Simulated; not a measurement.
The numbers below are computed, except where a source is named.
Ra38+, 50 electrons, occupied as [Kr] 4d10 4f4.

Code: a radial shooting solver on a logarithmic mesh with Libxc functionals. Model: scalar-relativistic Kohn-Sham, exchange-only LDA, spin-polarised, spherical densities, point nucleus; open shells are filled with parallel spins first (spin-orbit coupling, left out, can overturn this in heavy ions).

Energy parts (hartree):
part                   energy
total             -24130.9156
kinetic            28041.9703
electron-nucleus  -57937.5204
Hartree             6120.4879
exchange            -355.8535

Orbitals (lengths in bohr, moments of r in powers of bohr):
| orbital | occ. | eigenvalue (hartree) | <r^4> |
|---|---|---|---|
| 1s down | 1 | -3883.108 | 2.471e-07 |
| 1s up | 1 | -3883.107 | 2.471e-07 |
| 2s up | 1 | -758.5998 | 0.00003458 |
| 2s down | 1 | -758.5857 | 0.00003457 |
| 2p up | 3 | -647.7993 | 0.00003026 |
| 2p down | 3 | -647.7874 | 0.00003025 |
| 3s up | 1 | -229.0936 | 0.001204 |
| 3s down | 1 | -228.8563 | 0.001201 |
| 3p up | 3 | -197.9121 | 0.001383 |
| 3p down | 3 | -197.6666 | 0.001380 |
| 3d up | 5 | -169.2487 | 0.001053 |
| 3d down | 5 | -169.0556 | 0.001049 |
| 4s up | 1 | -92.88541 | 0.02077 |
| 4s down | 1 | -92.55687 | 0.02085 |
| 4p up | 3 | -82.01431 | 0.02630 |
| 4p down | 3 | -81.70591 | 0.02643 |
| 4d up | 5 | -70.87422 | 0.02907 |
| 4d down | 5 | -70.56832 | 0.02926 |
| 4f up | 4 | -59.71550 | 0.02440 |
| 4f down | 0 | -59.36212 | 0.02468 |

The highest occupied level is 4f up at -1624.9 eV. Spin moment in Bohr magnetons: 4.

Run time: the calculation behind this took 0.21 s of wall time on one thread (processor not recorded).
